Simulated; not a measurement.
Molecule: C2H2BCl2 (charge 0, doublet). SMILES: C=[C]B(Cl)Cl
Geometry: optimised at B3LYP-D3(BJ)/def2-TZVP.

Quantity: atomisation energy, in kcal/mol. Set-up: LANL2DZ with its own core potentials from Na on; UHF or UKS for open shells; spin-orbit terms left out; atomisation electronic, to ground-state atoms; 6-311+G** with 5d, 6d on Na to Ar; non-relativistic; 6-31G* and kin with 6d, 5d where marked; dispersion terms only where a functional's name holds one. First-principles rows: single points at B3LYP-D3(BJ) geometries.

```csv
level,program,atomisation energy (kcal/mol)
B3LYP/STO-3G,unnamed code,760.9
B3LYP/3-21G,unnamed code,632.3
B3LYP/LANL2DZ,unnamed code,613.8
B3LYP/6-31G,unnamed code,628.7
B3LYP/6-31G*,unnamed code,657.6
B3LYP/6-31+G*,unnamed code,649.9
B3LYP/6-31G**,unnamed code,659.6
B3LYP/def2-SVP,unnamed code,666.4
B3LYP/cc-pVDZ,unnamed code,647.7
B3LYP/6-311+G**,unnamed code,652.1
B3LYP/def2-TZVPD,unnamed code,657.5
```

No value to compare with is used here. The 10 habitual levels span 613.8 (B3LYP/LANL2DZ) to 760.9 kcal/mol (B3LYP/STO-3G); B3LYP/def2-TZVPD gives 657.5.

The sets are all those run for this method; left out are runs that failed, that the program found above a lower state of the same kind, or whose <S^2> lies over 0.5 above the pure value.
